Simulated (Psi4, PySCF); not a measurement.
Two rigid molecules brought together: C3H6O ··· C4H5N (SMILES CC(C)=O and c1cc[nH]c1). Monomers: optimised at B3LYP-D3(BJ) (def2-TZVP), held rigid. Orientation: lowest of the rigid-body minima from ten starts at GFN2-xTB. The monomers approach along the line of their centres of mass (distance R); nothing else relaxes. The table gives interaction energies.

```
R / Å       A       B       C
-----  ------  ------  ------
4.02   -11.40   21.83   21.59
4.24   -42.09  -10.35  -13.67
4.39   -48.03  -16.68  -23.52
4.62   -46.32  -16.81  -27.90
4.79   -41.52  -14.43  -27.03
4.99   -34.97  -11.40  -24.23
5.30   -25.46   -7.78  -19.13
5.61   -17.69   -5.53  -14.73
6.13    -8.96   -3.48   -9.57
6.83    -4.09   -2.14   -5.69
7.81    -2.14   -1.24   -3.11
9.10    -1.17   -0.69   -1.64
```

Energies in kJ/mol.

Q: Match the curves with the methods restricted Hartree-Fock/STO-3G, no counterpoise correction (PySCF); restricted LDA (SVWN5)/6-31G*, spherical d, no counterpoise correction (PySCF 2.14.0); SAPT0/jun-cc-pVDZ, frozen core (Psi4 1.11).

A: A is RKS-LDA (SVWN5)/6-31G*; B is RHF/STO-3G; C is SAPT0/jun-cc-pVDZ.
